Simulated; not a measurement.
Cartesian coordinates in Å:
```
O 1.6183 0.7444 1.3169
C 1.1554 -0.3671 1.4019
Si -0.2516 -0.9218 0.2043
Si -0.6165 0.9669 -1.1399
F -1.7836 0.6442 -2.1975
H 1.5501 -1.0647 2.1770
H -1.4362 -1.3204 1.0142
H 0.2133 -2.1169 -0.5532
H 0.6058 1.3138 -1.9053
H -1.0551 2.1215 -0.3185
```

Total charge 0; spin multiplicity 1.

(1) List the B3LYP/def2-TZVPP orbital energies in eV. (Estimate.)

Results:

(1) The calculation gave: Occupied: -1800.05, -1799.30, -671.48, -521.28, -279.56, -144.49, -143.90, -99.86, -99.78, -99.77, -99.22, -99.20, -99.19, -32.41, -29.28, -17.40, -15.73, -14.50, -13.04, -12.48, -12.38, -12.07, -11.68, -11.54, -10.10, -9.49, -8.44, -7.11. Lowest empty: -2.10, -1.02, 0.06, 0.32, 0.64, 1.08, 1.88, 1.91.

B3LYP here is the variant with VWN-RPA as its local correlation; programs differ in this.
